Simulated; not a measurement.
Q: All-electron atom: the einsteinium ion Es4+ in [Rn] 5f7 7p2 (not the ground configuration). Method: Dirac Kohn-Sham, LDA (Slater exchange, Perdew-Wang correlation), spin-unpolarised, spherical densities, point nucleus; open shells fill j = l - 1/2 first; computed with a radial shooting solver on a logarithmic mesh with Libxc functionals. Some entries of the table are withheld. Estimate them.

orbital  occ.  eigenvalue (Ry)  <r> (bohr)  r(max) (bohr)
1s1/2       2        -10211.71     0.01217       0.007039
2s1/2       2        -1966.295     0.05023        0.04318
2p1/2       2        -1899.939     0.04025        0.03012
2p3/2       4        -1491.909     0.05149        0.04003
3s1/2       2        -511.3242      0.1314         0.1225
3p1/2       2              (1)      0.1229         0.1129
3p3/2       4              (2)      0.1430         0.1324
3d3/2       4        -339.5672      0.1228         0.1011
3d5/2       6        -321.0363      0.1286         0.1062
4s1/2       2        -139.2221      0.2837         0.2717
4p1/2       2        -125.4472      0.2809         0.2670
4p3/2       4        -99.52361      0.3195         0.3041
4d3/2       4        -78.13051      0.3134         0.2907
4d5/2       6        -73.51023      0.3245         0.3010
4f5/2       6        -45.30330      0.3075         0.2512
4f7/2       8        -44.02732      0.3128         0.2556
5s1/2       2        -35.67569      0.5766         0.5532
5p1/2       2        -30.02744      0.5944         0.5650
5p3/2       4        -23.28780      0.6743         0.6387
5d3/2       4        -15.08272      0.7349         0.6761
5d5/2       6        -14.06984      0.7614         0.6990
6s1/2       2         -8.56902       1.217          1.137
6p1/2       2         -6.75082       1.323          1.217
6p3/2       4         -5.44375       1.521          1.395
5f5/2       6         -4.95187      0.9889         0.8161
5f7/2       1         -4.78781       1.009         0.8309
7p1/2       2         -2.38171       2.890            (3)
7p3/2       0         -2.09707       3.218            (4)

A: 
(1) 3p1/2 eigenvalue (Ry): -481.2946
(2) 3p3/2 eigenvalue (Ry): -385.4722
(3) 7p1/2 r(max) (bohr): 2.728
(4) 7p3/2 r(max) (bohr): 3.075

Run time: the run behind this needed 0.25 s (wall time) on one thread (processor not recorded).
